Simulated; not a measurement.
Ionisation ladder of hassium, from Hs to Hs12+. Each ion is in the ground configuration listed by NIST, and IE = E(next ion) - E(this ion). Calculated with a radial shooting solver on a logarithmic mesh with Libxc functionals: Dirac Kohn-Sham, BLYP, spin-unpolarised, spherical densities, point nucleus; open shells fill j = l - 1/2 first.

[
 {"species": "Hs", "configuration": "[Rn] 5f14 6d6 7s2", "E (hartree)": "-42966.7537", "IE, Delta-SCF (eV)": "8.220", "-e(HOMO) (eV)": "3.990", "HOMO": "6d5/2", "<r> HOMO (bohr)": "2.22", "IE, NIST (eV)": "7.6", "kind": "semi-emp.", "error (eV)": "+0.620"},
 {"species": "Hs+", "configuration": "[Rn] 5f14 6d5 7s2", "E (hartree)": "-42966.4516", "IE, Delta-SCF (eV)": "19.464", "-e(HOMO) (eV)": "12.696", "HOMO": "6d5/2", "<r> HOMO (bohr)": "2.05", "IE, NIST (eV)": "18.2", "kind": "semi-emp.", "error (eV)": "+1.264"},
 {"species": "Hs2+", "configuration": "[Rn] 5f14 6d5 7s1", "E (hartree)": "-42965.7363", "IE, Delta-SCF (eV)": "26.836", "-e(HOMO) (eV)": "21.533", "HOMO": "6d5/2", "<r> HOMO (bohr)": "1.97", "IE, NIST (eV)": "29.3", "kind": "semi-emp.", "error (eV)": "-2.464"},
 {"species": "Hs3+", "configuration": "[Rn] 5f14 6d4 7s1", "E (hartree)": "-42964.7501", "IE, Delta-SCF (eV)": "37.749", "-e(HOMO) (eV)": "33.157", "HOMO": "7s1/2", "<r> HOMO (bohr)": "2.40", "IE, NIST (eV)": "37.7", "kind": "semi-emp.", "error (eV)": "+0.049"},
 {"species": "Hs4+", "configuration": "[Rn] 5f14 6d4", "E (hartree)": "-42963.3629", "IE, Delta-SCF (eV)": "51.325", "-e(HOMO) (eV)": "45.043", "HOMO": "6d3/2", "<r> HOMO (bohr)": "1.73", "IE, NIST (eV)": "51.2", "kind": "semi-emp.", "error (eV)": "+0.125"},
 {"species": "Hs5+", "configuration": "[Rn] 5f14 6d3", "E (hartree)": "-42961.4767", "IE, Delta-SCF (eV)": "64.339", "-e(HOMO) (eV)": "57.723", "HOMO": "6d3/2", "<r> HOMO (bohr)": "1.67", "IE, NIST (eV)": "64.0", "kind": "semi-emp.", "error (eV)": "+0.339"},
 {"species": "Hs6+", "configuration": "[Rn] 5f14 6d2", "E (hartree)": "-42959.1123", "IE, Delta-SCF (eV)": "77.968", "-e(HOMO) (eV)": "71.057", "HOMO": "6d3/2", "<r> HOMO (bohr)": "1.62", "IE, NIST (eV)": "78.1", "kind": "semi-emp.", "error (eV)": "-0.132"},
 {"species": "Hs7+", "configuration": "[Rn] 5f14 6d1", "E (hartree)": "-42956.2470", "IE, Delta-SCF (eV)": "92.154", "-e(HOMO) (eV)": "84.972", "HOMO": "6d3/2", "<r> HOMO (bohr)": "1.57", "IE, NIST (eV)": "91.7", "kind": "semi-emp.", "error (eV)": "+0.454"},
 {"species": "Hs8+", "configuration": "[Rn] 5f14", "E (hartree)": "-42952.8604", "IE, Delta-SCF (eV)": "156.48", "-e(HOMO) (eV)": "140.35", "HOMO": "6p3/2", "<r> HOMO (bohr)": "1.28", "IE, NIST (eV)": "160", "kind": "theory", "error (eV)": "-3.4"},
 {"species": "Hs9+", "configuration": "[Rn] 5f13", "E (hartree)": "-42947.1100", "IE, Delta-SCF (eV)": "180.97", "-e(HOMO) (eV)": "159.78", "HOMO": "6p3/2", "<r> HOMO (bohr)": "1.25", "IE, NIST (eV)": "174", "kind": "theory", "error (eV)": "+7.1"},
 {"species": "Hs10+", "configuration": "[Rn] 5f12", "E (hartree)": "-42940.4596", "IE, Delta-SCF (eV)": "206.28", "-e(HOMO) (eV)": "179.80", "HOMO": "6p3/2", "<r> HOMO (bohr)": "1.23", "IE, NIST (eV)": "206", "kind": "theory", "error (eV)": "+0.2"},
 {"species": "Hs11+", "configuration": "[Rn] 5f11", "E (hartree)": "-42932.8791", "IE, Delta-SCF (eV)": "232.36", "-e(HOMO) (eV)": "200.38", "HOMO": "6p3/2", "<r> HOMO (bohr)": "1.20", "IE, NIST (eV)": "227", "kind": "theory", "error (eV)": "+5.4"},
 {"species": "Hs12+", "configuration": "[Rn] 5f10", "E (hartree)": "-42924.3401", "IE, Delta-SCF (eV)": "259.18", "-e(HOMO) (eV)": "221.51", "HOMO": "6p3/2", "<r> HOMO (bohr)": "1.18", "IE, NIST (eV)": "258", "kind": "theory", "error (eV)": "+1.2"}
]

Reference values: NIST Atomic Spectra Database (exp. = measured, semi-emp. = semi-empirical, theory = theoretical value adopted there). The ionisation energy per charge of the ion left behind rises most, in proportion, at Hs8+ ([Rn] 5f14), from 11.519 to 17.386 eV. Against the entries that are not theoretical the mean signed error is +1.0 % and the largest -8.4 %. Spin polarisation and multiplet splitting are left out, so open shells lie too high by an amount that depends on their filling.

Beside tabulated values, note that spin-unpolarised runs miss the spin-polarisation part of the exchange energy of open shells.

Timing: 14 timed runs behind this took 0.3 to 5.6 s of wall time each (median 0.33 s), on one thread (processor not recorded).
